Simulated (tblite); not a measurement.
Record of a relaxation.

Compound: C3H2BrPS.
Bonds: Br1–C2, C2–P3 (aromatic), P3–C4 (aromatic), C4–C5 (aromatic), C5–S6 (aromatic), C2–S6 (aromatic). Hydrogens: H7 on C4; H8 on C5.

Computed with GFN2-xTB (tblite), gas phase: L-BFGS steps from a force-field or distance-geometry start until the largest atomic force falls under 0.01 eV/Å. 9 of its 22 geometries are shown.

Step 0: E = -467.6430 eV, largest atomic force 4.267 eV/Å
```
atom  x, y, z in Å  |  force x, y, z in eV/Å
Br1     3.497   -0.129   -0.008   -0.997   0.570  -0.078
C2      1.587    0.092   -0.034   -2.681  -2.286   0.383
P3      0.600   -1.569    0.212   -0.687   4.164  -0.633
C4     -1.110   -0.718    0.096    2.903   2.969  -0.322
C5     -1.056    0.693   -0.083    1.565  -2.726   0.267
S6      0.595    1.593   -0.227   -1.252  -3.032   0.438
H7     -2.099   -1.156    0.167    0.579  -0.202   0.019
H8     -2.004    1.203   -0.149    0.570   0.543  -0.074
```

Step 3: E = -468.9892 eV, largest atomic force 1.167 eV/Å
```
atom  x, y, z in Å  |  force x, y, z in eV/Å
Br1     3.435   -0.101   -0.012   -1.046   0.378  -0.051
C2      1.485    0.010   -0.019   -0.433  -0.264   0.064
P3      0.575   -1.435    0.191   -0.165  -0.595   0.059
C4     -1.032   -0.669    0.093   -0.043  -0.008   0.026
C5     -1.012    0.668   -0.084    0.128   0.320  -0.071
S6      0.539    1.470   -0.209   -0.291  -0.162   0.030
H7     -2.031   -1.152    0.166    1.166   0.043  -0.011
H8     -1.950    1.217   -0.151    0.684   0.287  -0.046
```

Step 5: E = -469.1621 eV, largest atomic force 0.798 eV/Å
```
atom  x, y, z in Å  |  force x, y, z in eV/Å
Br1     3.350   -0.068   -0.016   -0.353   0.309  -0.044
C2      1.446   -0.008   -0.015   -0.490  -0.493   0.082
P3      0.550   -1.472    0.195    0.031  -0.128   0.009
C4     -1.013   -0.658    0.094    0.724   0.315  -0.051
C5     -0.997    0.683   -0.088    0.076  -0.559   0.076
S6      0.517    1.444   -0.205    0.608   0.512  -0.071
H7     -1.947   -1.154    0.166   -0.419  -0.511   0.079
H8     -1.897    1.243   -0.155   -0.177   0.555  -0.080
```

Step 8: E = -469.2303 eV, largest atomic force 0.235 eV/Å
```
atom  x, y, z in Å  |  force x, y, z in eV/Å
Br1     3.293   -0.031   -0.021    0.091   0.173  -0.026
C2      1.405   -0.037   -0.009    0.078   0.001   0.001
P3      0.545   -1.507    0.198   -0.027  -0.001   0.001
C4     -0.989   -0.655    0.094   -0.226  -0.065  -0.002
C5     -0.987    0.682   -0.089    0.012   0.089  -0.003
S6      0.541    1.454   -0.206    0.065  -0.159   0.024
H7     -1.923   -1.182    0.170   -0.098  -0.125   0.025
H8     -1.875    1.286   -0.162    0.105   0.087  -0.019
```

Step 10: E = -469.2388 eV, largest atomic force 0.197 eV/Å
```
atom  x, y, z in Å  |  force x, y, z in eV/Å
Br1     3.295   -0.011   -0.024    0.074   0.108  -0.016
C2      1.405   -0.044   -0.007    0.162  -0.034   0.004
P3      0.542   -1.511    0.198   -0.186   0.012  -0.001
C4     -1.002   -0.657    0.093   -0.043   0.038  -0.006
C5     -0.985    0.684   -0.089   -0.041  -0.090   0.013
S6      0.553    1.446   -0.205   -0.165  -0.106   0.019
H7     -1.933   -1.198    0.173    0.049   0.044  -0.004
H8     -1.866    1.301   -0.164    0.151   0.027  -0.008
```

Step 13: E = -469.2455 eV, largest atomic force 0.071 eV/Å
```
atom  x, y, z in Å  |  force x, y, z in eV/Å
Br1     3.300    0.017   -0.028    0.030   0.024  -0.004
C2      1.413   -0.056   -0.006   -0.024  -0.029   0.003
P3      0.528   -1.514    0.199    0.029  -0.045   0.004
C4     -1.013   -0.659    0.093    0.045  -0.019   0.009
C5     -0.986    0.680   -0.088   -0.021  -0.026  -0.002
S6      0.552    1.431   -0.202   -0.021   0.002   0.003
H7     -1.937   -1.209    0.175   -0.020   0.067  -0.011
H8     -1.846    1.320   -0.168   -0.017   0.025  -0.003
```

Step 16: E = -469.2461 eV, largest atomic force 0.031 eV/Å
```
atom  x, y, z in Å  |  force x, y, z in eV/Å
Br1     3.303    0.021   -0.029   -0.024   0.016  -0.002
C2      1.412   -0.059   -0.005    0.006   0.003  -0.001
P3      0.529   -1.518    0.199    0.014  -0.001   0.000
C4     -1.011   -0.661    0.094   -0.012  -0.003   0.001
C5     -0.988    0.678   -0.088    0.014   0.011  -0.001
S6      0.549    1.429   -0.201    0.024  -0.019   0.003
H7     -1.939   -1.203    0.174   -0.019   0.015  -0.002
H8     -1.846    1.322   -0.168   -0.003  -0.023   0.002
```

Step 18: E = -469.2463 eV, largest atomic force 0.026 eV/Å
```
atom  x, y, z in Å  |  force x, y, z in eV/Å
Br1     3.302    0.024   -0.029   -0.009   0.010  -0.002
C2      1.412   -0.059   -0.005    0.008  -0.007   0.001
P3      0.530   -1.519    0.199   -0.023   0.007   0.000
C4     -1.011   -0.662    0.094    0.000   0.009  -0.002
C5     -0.988    0.678   -0.088    0.014  -0.009   0.003
S6      0.551    1.427   -0.201    0.003   0.007  -0.001
H7     -1.942   -1.201    0.174   -0.001   0.008  -0.001
H8     -1.846    1.321   -0.168    0.008  -0.025   0.002
```

Step 21: E = -469.2464 eV, largest atomic force 0.010 eV/Å
```
atom  x, y, z in Å  |  force x, y, z in eV/Å
Br1     3.301    0.026   -0.030    0.010   0.001  -0.001
C2      1.413   -0.060   -0.005   -0.008  -0.002   0.001
P3      0.529   -1.520    0.199   -0.004  -0.005   0.001
C4     -1.011   -0.662    0.094    0.001   0.001  -0.001
C5     -0.986    0.677   -0.088    0.002   0.002   0.001
S6      0.552    1.427   -0.201   -0.001   0.005  -0.001
H7     -1.943   -1.198    0.174    0.001  -0.001   0.000
H8     -1.845    1.319   -0.168   -0.001  -0.002   0.000
```

Task: Summarise the path.

Result: The energy falls by 36.97 kcal/mol from step 0 to step 21; nine tenths of that is first reached at step 5. It falls at every step. The largest force goes from 4.267 to 0.010 eV/Å. Among the bonds C2–P3 changes most, from 1.948 to 1.718 Å; the atoms move by 0.173 Å rms after alignment.

The cost below is that of the whole relaxation. Hardware: one thread of an Arm Neoverse V1, on a shared host. Cost: 0.14 s wall.
